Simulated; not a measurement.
C₅H₅F₃ (`FC1=CCCC1(F)F`), charge 0, multiplicity 1.

Question: Give a relaxed structure at PBE0-D4/def2-TZVP. (Estimate.)

Answer: The calculation gave: 
Z-matrix (Å, degrees):
```
C
C 1 1.540
C 1 1.497 2 104.6
H 1 1.094 2 111.7 3 -119.6
H 1 1.093 2 111.7 3 121.1
C 2 1.521 1 106.1 3 11.0
H 2 1.090 1 110.9 3 -106.0
H 2 1.089 1 113.4 3 132.0
C 3 1.322 1 110.9 2 -6.8
H 3 1.082 1 124.2 2 174.7
F 6 1.365 2 112.4 1 108.6
F 6 1.360 2 112.7 1 -132.5
F 9 1.323 3 127.6 1 -178.5
```
This is one stationary point; other conformers may exist.

Wall time of a run on this molecule (13 atoms): PBE0-D4/def2-TZVP relaxation, 76 s. It ran on 4 threads of Arm Neoverse V2. The host was shared, and the program was a development build.
